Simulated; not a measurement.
Relaxations of different proposals for one formula. [AlHF]+. Multiplicity 1 throughout. All four starts are bonded H–Al–F, with the angle at Al (in degrees) as listed; other connectivities were not tried.

Method: frozen-core CCSD(T)/def2-TZVP, restricted as run.

```tsv
	start	first stationary point	final structure	point group	ΔE (kcal/mol)
A	bent 150	minimum	same bonds, linear	C∞v	0.0
B	linear	minimum	same bonds, linear	C∞v	0.0
C	bent 90	minimum	same bonds, linear	C∞v	0.0
D	bent 120	minimum	same bonds, linear	C∞v	0.0
```

ΔE is the electronic energy of the final structure above the lowest one found. Bonds are judged by distance (1.2 times the sum of covalent radii, 1.32 for bridging hydrogen, 1.5 where pieces are held stiffly; atoms across a flat four-ring of two O, N, S or halogen bridges, and doubly bridged s-block atoms, are not joined). These are local relaxations, not a global search.
